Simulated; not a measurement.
Ligand exchange: C2H5NO + C3H9AlO → C2H4O2 + C3H10AlN

Species: C2H5NO (acetamide) `CC(N)=O`, singlet; C3H9AlO `C[CH](C)[AlH][OH]`, singlet; C2H4O2 (acetic acid) `CC(=O)O`, singlet; C3H10AlN `C[CH](C)[AlH][NH2]`, singlet. The partners trade NH2 for OH: C–NH2 and Al–OH bonds give way to C–OH and Al–NH2.

Shapes, held fixed at every level: PBE0-D4/def2-TZVP. Flexible molecules stand in one conformer, not always the lowest. Programs: an electronic-structure code. The zero-point and thermal change to 298 K, harmonic and unscaled (PBE0-D4/def2-TZVP), is +0.3 kJ/mol.

```tsv
level	kind	ΔH(298 K) (kJ/mol)	less CCSD(T)/CBS estimate
SPW92/def2-TZVPP	LDA	+42.1	+0.1
r2SCAN-D4/def2-TZVPP	meta-GGA	+42.4	+0.4
BHLYP-D4/def2-TZVPP	global hybrid	+45.2	+3.2
B2PLYP/def2-TZVPP	double hybrid	+44.3	+2.3
CCSD(T)/def2-SVP	coupled cluster or CI	+31.2	-10.8
CCSD(T)/def2-TZVPP	coupled cluster or CI	+39.2	-2.8
CCSD/def2-TZVPP	coupled cluster or CI	+40.1	-1.9
CCSD(T)/CBS estimate	coupled cluster or CI	+42.0	0.0
```

The highest level, CCSD(T)/CBS estimate, gives ΔH(298 K) = +42.0 kJ/mol; the levels span +31.2 to +45.2. The column of differences is taken from that level and isn't an error. No measured value is set beside it here. The CBS estimate extrapolates MP2 from def2-TZVPP and def2-QZVPP and adds CCSD(T) − MP2 in the triple-zeta set, cores frozen.

Time and hardware: 28 of the runs behind this (inputs of 8 to 15 atoms) needed 0.55 s to 3.3 min of wall time each (median 6 s), on 2 to 4 threads of various AMD EPYC and Arm Neoverse processors (where recorded), plus one NVIDIA H100 GPU for 6 of the runs. Some hosts and some GPUs were shared, so the times are rough. The program was a development build.
